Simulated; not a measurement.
Geometry optimisation, DFT PBE-D3(BJ), scalar-relativistic, plane waves, PAW.

The input (input.yaml):

```yaml
accuracy: low
crystal:
  lattice:
    - [6.79183, 0.0, 0.0]
    - [0.0, 6.79183, 0.0]
    - [0.0, 0.0, 6.79183]
  atoms:
    - { symbol: O, position: [0.2526932, 0.8665455, 0.8206343] }
    - { symbol: H, position: [0.2055388, 0.7471392, 0.8827268] }
    - { symbol: H, position: [0.1734691, 0.9695659, 0.879347] }
    - { symbol: O, position: [0.4254707, 0.2883681, 0.9905041] }
    - { symbol: H, position: [0.3282516, 0.3770856, 0.9355995] }
    - { symbol: H, position: [0.501908, 0.246759, 0.8775311] }
    - { symbol: O, position: [0.603658, 0.609068, 0.525453] }
    - { symbol: H, position: [0.6615104, 0.6756373, 0.4133883] }
    - { symbol: H, position: [0.5704573, 0.4797316, 0.4753865] }
    - { symbol: O, position: [0.7583615, 0.0498838, 0.2272919] }
    - { symbol: H, position: [0.7542044, 0.1517013, 0.1275284] }
    - { symbol: H, position: [0.7868691, -0.0690827, 0.1540038] }
    - { symbol: O, position: [0.0768677, 0.5998499, 0.6111296] }
    - { symbol: H, position: [0.0295872, 0.7036433, 0.5255238] }
    - { symbol: H, position: [0.0724489, 0.4830506, 0.5294274] }
    - { symbol: O, position: [0.5094079, 0.0370342, 0.478512] }
    - { symbol: H, position: [0.4420832, -0.0256276, 0.3695269] }
    - { symbol: H, position: [0.4268452, 0.0082949, 0.5911811] }
    - { symbol: O, position: [0.8639904, 0.6390749, 1.1447409] }
    - { symbol: C, position: [0.7707226, 0.6687204, 0.9940942] }
    - { symbol: H, position: [0.6765687, 0.554641, 0.9267767] }
    - { symbol: H, position: [0.7750499, 0.8113516, 0.916323] }
basis:
  ecutwfc: 420.0
kpoints:
  mp_grid: { grid: [1, 1, 1] }
hamiltonian:
  xc: pbe
  dispersion: d3bj
scf:
  occupations: { method: fermi_dirac, width: 0.02 }
  lower_state_search: "off"
relax:
  f_tol: 0.3
  max_steps: 15
  adjacent_minimum: "off"
```

Run as:

```bash
$ dft run input.yaml --threads 1 --pin off --max-ram 3072MiB --backend cpu --events-out ev --progress --plain --runs-dir out
```

**Question.** Where does it end, and by what steps?

**Answer.** It did not converge within its limit. Limits of this set-up: coarse k mesh, low accuracy level. After 14 steps the energy has fallen by 2.466 eV; H17 moved furthest, 1.23 Å.

```json
{"step": "0", "energy less start (eV)": "0.0000", "largest force component (eV/Å)": "0.697", "accepted": "yes"}
{"step": "1", "energy less start (eV)": "-0.4865", "largest force component (eV/Å)": "1.298", "accepted": "yes"}
{"step": "2", "energy less start (eV)": "-0.5138", "largest force component (eV/Å)": "2.420", "accepted": "yes"}
{"step": "3", "energy less start (eV)": "-1.0510", "largest force component (eV/Å)": "1.618", "accepted": "yes"}
{"step": "4", "energy less start (eV)": "-1.2784", "largest force component (eV/Å)": "1.422", "accepted": "yes"}
{"step": "5", "energy less start (eV)": "-1.4806", "largest force component (eV/Å)": "1.412", "accepted": "yes"}
{"step": "6", "energy less start (eV)": "-1.6500", "largest force component (eV/Å)": "1.437", "accepted": "yes"}
{"step": "7", "energy less start (eV)": "-1.8648", "largest force component (eV/Å)": "1.307", "accepted": "yes"}
{"step": "8", "energy less start (eV)": "-2.0145", "largest force component (eV/Å)": "1.109", "accepted": "yes"}
{"step": "9", "energy less start (eV)": "-2.1402", "largest force component (eV/Å)": "0.819", "accepted": "yes"}
{"step": "10", "energy less start (eV)": "-2.1809", "largest force component (eV/Å)": "1.261", "accepted": "yes"}
{"step": "11", "energy less start (eV)": "-2.2680", "largest force component (eV/Å)": "0.889", "accepted": "yes"}
{"step": "12", "energy less start (eV)": "-2.3483", "largest force component (eV/Å)": "0.666", "accepted": "yes"}
{"step": "13", "energy less start (eV)": "-2.4659", "largest force component (eV/Å)": "0.636", "accepted": "yes"}
{"step": "14", "energy less start (eV)": "-2.3189", "largest force component (eV/Å)": "2.668", "accepted": "no"}
```

```xyz
22
Lattice="6.7918 0.0000 0.0000 0.0000 6.7918 0.0000 0.0000 0.0000 6.7918" Properties=species:S:1:pos:R:3
O 2.350 5.372 5.598
H 1.639 4.814 5.189
H 1.935 5.829 6.348
O 3.281 2.017 6.401
H 2.741 2.821 6.429
H 3.191 1.649 5.474
O 4.568 3.875 3.113
H 4.744 4.142 2.170
H 4.371 2.921 3.039
O 4.495 0.897 1.823
H 4.050 1.274 1.025
H 4.909 0.070 1.497
O 0.407 3.734 4.558
H -0.319 3.995 3.910
H 0.731 2.873 4.240
O 2.840 0.843 4.017
H 3.425 0.740 3.220
H 2.707 -0.057 4.396
O 5.283 5.151 7.479
C 5.078 4.806 6.316
H 4.876 3.752 6.054
H 5.140 5.533 5.483
```

The run took 14 s on 1 thread of AMD EPYC 9R14 (Zen 4) (shared host), peak memory 0.4 GiB.
